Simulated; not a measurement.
Fractional charge and spin in the 7s shell of nobelium: the spin-up occupation runs from 0 to 1 and the spin-down occupation from 0 to 1; the fullest corner is No, [Rn] 5f14 7s(up 1, down 1). Method: scalar-relativistic Kohn-Sham, PBE, spin-polarised, spherical densities, finite nucleus; Fermi nuclear charge, rms radius of each element as measured or else 0.836 A^(1/3) + 0.57 fm; computed with a radial shooting solver on a logarithmic mesh with Libxc functionals. Energy (eV) above the fullest corner. The planes named below are the two flat planes that join the four corners, with an edge along up + down = one added electron.

down \ up       0    0.25     0.5   0.75      1
0          19.766  15.920  12.462  9.385  6.679
0.25       15.920  12.515   9.483  6.819  4.514
0.5        12.462   9.483   6.864  4.601  2.683
0.75        9.385   6.819   4.601  2.726  1.183
1           6.679   4.514   2.683  1.183  0.000

Corners above the fullest one (they belong to No+ and the next ion): (up 1, down 0) 6.679 eV, (up 0, down 1) 6.679 eV, (up 0, down 0) 19.766 eV. With half an added electron in each spin the energy lies 0.185 eV from the planes (fractional-spin error, the static-correlation error of a stretched bond), and with half an added electron in spin up alone -0.761 eV (fractional-charge error). For a frontier s shell over closed shells the exact functional lies on the planes.

Run times: 15 timed runs behind this needed 0.3 to 0.33 s of wall time each (median 0.32 s), on one thread (processor not recorded).
